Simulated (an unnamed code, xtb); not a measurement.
One start, two levels: HfCl4 (intended: SMILES [Cl][Hf]([Cl])([Cl])[Cl]), bond Hf1-Cl4 stretched by 0.9 A.

```xyz
5

Hf     0.1582     0.0802    -0.0401
Cl     0.2368     0.5150    -2.2390
Cl     0.3254     1.9986     1.1103
Cl    -2.5746    -1.3123     0.6498
Cl     1.8541    -1.2814     0.5188
```
Charge 0, spin multiplicity 1.

With GFN2-xTB as run in xtb the first stationary point (minimum) lies 118.5 kJ/mol below the start; the intended bonds are there; point group Td.

Task: What does B3LYP (VWN5)/def2-TZVP with def2 ECPs, restricted (unnamed code) give from the same start?

Result: The same connectivity: the first stationary point (minimum) lies 200.9 kJ/mol below the start; the intended bonds are there; point group Td.
Distances (Å): Hf1–Cl2 2.337, Hf1–Cl3 2.337, Hf1–Cl4 2.337, Hf1–Cl5 2.337; angles (°): Cl2–Hf1–Cl3 109.5, Cl2–Hf1–Cl4 109.5, Cl2–Hf1–Cl5 109.5, Cl3–Hf1–Cl4 109.5, Cl3–Hf1–Cl5 109.5, Cl4–Hf1–Cl5 109.5. Spin–orbit coupling is left out, which matters for heavy atoms. Bonds are judged by distance (1.2 times the sum of covalent radii, 1.32 for bridging hydrogen, 1.5 where pieces are held stiffly; atoms across a flat four-ring of two O, N, S or halogen bridges, and doubly bridged s-block atoms, are not joined).
